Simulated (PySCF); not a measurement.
Telling isomers of C₅H₁₃ClOSi₂ apart by NMR

Equivalent nuclei averaged, single conformer, isolated molecule, non-relativistic. Geometry: GFN2-xTB; shieldings: GIAO PBE0/pcSseg-1; PySCF.

Scale: TMS for $^{1}$H and $^{13}$C (reference shieldings calculated alike). Where no couplings were computed, multiplicities follow the n + 1 count of equivalent neighbours, and m marks all less simple cases (inequivalent or close neighbours, rings, F or P nearby). Shifts are as computed. Against solution values, carbons near 30 ppm lie about +3 ppm off and those near 130 ppm about +5 ppm; carbons on Cl a further +6 ppm. Of 1309 compounds with measured shifts, 239 miss one by over three times the rms of a fit or turn the order of signals round; such compounds aren't used in these exercises. Carbons bonded to Cl come out too deshielded.

(1) Tabulate the signals of `CCOC/C=C(/Cl)[SiH2][SiH3]`, `C=C(Cl)[SiH2]OC[SiH](C)C` and their relative energies.

(2) What is the quickest way to tell CCOC/C=C(/Cl)[SiH2][SiH3] from C=C(Cl)[SiH2]OC[SiH](C)C?

Results:

(1) 
| SMILES | carbon types | δC | δH | E rel. (kcal/mol) |
| --- | --- | --- | --- | --- |
| CCOC/C=C(/Cl)[SiH2][SiH3] | 1×C 1×CH 2×CH2 1×CH3 | 144.7, 144.7, 74.6, 70.4, 18.6 | 6.59 (t, 1H), 4.36 (q, 2H), 4.25 (d, 2H), 3.60 (q, 2H), 3.54 (t, 3H), 1.39 (t, 3H) | 41.3 |
| C=C(Cl)[SiH2]OC[SiH](C)C | 1×C 2×CH2 2×CH3 | 149.3, 135.9, 57.1, -5.7 | 6.49 (m, 1H), 6.36 (m, 1H), 4.84 (s, 2H), 4.42 (m, 1H), 3.74 (d, 2H), 0.27 (d, 6H) | 0.0 |

Energies are electronic energies at PBE0/pcSseg-1 on these geometries, without zero-point or thermal terms, each for the one conformer computed, which needn't be the lowest.

(2) Count the carbon signals: 5 against 4. The first has an alkene CH at 144.7 ppm, the second a terminal =CH2 carbon at 135.9 ppm. Their most deshielded carbons lie at 144.7 and 149.3 ppm.

Run times: of two timed runs behind this (PBE0/pcSseg-1 NMR shielding; inputs of 22 atoms), the shorter took 80 s of wall time and the longer 2.3 min, on one thread of Arm Neoverse V1 or Intel Xeon at 2.7 GHz. The hosts were shared with other jobs.
